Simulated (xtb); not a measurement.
FIn (SMILES [F][In]), singlet, from a rough starting geometry (GFN-xTB shapes and energies of metal compounds can be far from the true ones).

Input for xtb:
```
$ xtb mol.xyz --gfn 2 --opt vtight --json

# file mol.xyz
2

In    -0.54602793    -0.43870533    -0.71712177
F      0.56105326     0.43010942     0.72826033
```

Q: What does this run give for the HOMO-LUMO gap, dipole moment, total energy at the end of the optimisation?

A: 
| Quantity | Value |
|---|---|
| HOMO-LUMO gap | 5.99 eV |
| dipole moment | 4.92 D |
| total energy at the end of the optimisation | -6.0575 Eh |
